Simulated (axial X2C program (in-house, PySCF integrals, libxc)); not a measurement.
**What spin–orbit coupling does to SgCl⁺**

All values were computed with an axial X2C code built on PySCF integrals. Spin-free means the one-electron spin-free X2C Hamiltonian; two-component (2c) means X2C with spin–orbit coupling and atomic mean-field two-electron Coulomb and Gaunt terms, so the difference of the two also holds small scalar two-electron terms. Basis: Sg dyall-v3z [15s16p12d9f2g], Cl dyall-v3z [8s7p2d1f] (cores contracted in-house); Gaussian nuclei, density fitting, unrestricted open shells. Masses: Sg 269 u (mass number), Cl 34.969 u.

Spin-free state: M_S = 2, Λ = 1 (beyond evenly filled blocks: σα, π+α, δ+α, δ-α); fragments Sg+ + Cl.

| level | Re (Å) | ωe (cm⁻¹) | De (eV) | μ (D) |
| --- | --- | --- | --- | --- |
| PBE0 | 2.213 | 465.9 | 4.031 | -1.43 |
| HF | 2.246 | 458.3 | 2.841 | -2.80 |
| MP2 | 2.194 | 488.5 | 3.829 | n/a |
| PBEsol | 2.209 | 460.6 | 4.621 | -0.83 |
| PBE | 2.227 | 447.3 | 4.161 | -0.93 |

Correlated methods: 34 electrons correlated (number of frozen shells: Sg 5 s, 4 p, 3 d, 1 f; Cl 2 s, 1 p), 274 virtual spin orbitals or spinors in MP2.

Dipoles are positive if Cl is the positive end and refer to the centre of mass.

Two-component determinant lowest at the distance of the search:

Ω = 0 (closed shell); fragments Sg+ + Cl.

```csv
level,Re (Å),ωe (cm⁻¹),De (eV),μ (D)
PBE0,2.171,483.6,3.700,-0.70
HF,2.202,470.9,1.626,-2.21
MP2,2.153,505.8,3.802,n/a
PBEsol,2.168,477.9,4.457,-0.07
PBE,2.187,463.8,4.086,-0.17
```

Problem. From the two tables, how do the constants change at the MP2 level (2c against spin-free)?

Solution. At the MP2 level Re goes down by 0.041 Å and ωe rises by 17.3 cm⁻¹; De changes by -0.027 eV. The two determinants differ in configuration, so these shifts compare two states and are not the spin–orbit effect on one state.

The state is a single determinant with fixed occupations, the lowest that a limited PBE0 search found. The closed shell is kept restricted, so the energy runs too high when the bond is stretched far. Dissociation energies refer to the lowest single-determinant-based atoms at the same level and basis. In 2c an atomic determinant is not the ground J level, so De misses part of the atomic spin–orbit lowering. This holds for PBE0, PBEsol, PBE. Other states lie close and PBE0, whose exact exchange favours high spin, may order them wrongly; the determinant shown need not be the ground state. The nearest other spin-free determinant of the search, M_S = 1, Λ = 0, lies 0.07 eV up at the distance of the search. The 2c shell is closed although the spin-free state is open, so other pairings can mix in. Without a current term, density functionals place determinants with orbital angular momentum somewhat too high. At some level and bond length an empty orbital lies below a filled one.

Timing: 10 timed runs behind this (inputs of 2 atoms) took 5.1 to 26 s of wall time each (median 12 s), on one thread of Arm Neoverse N1. The hosts were shared with other jobs.
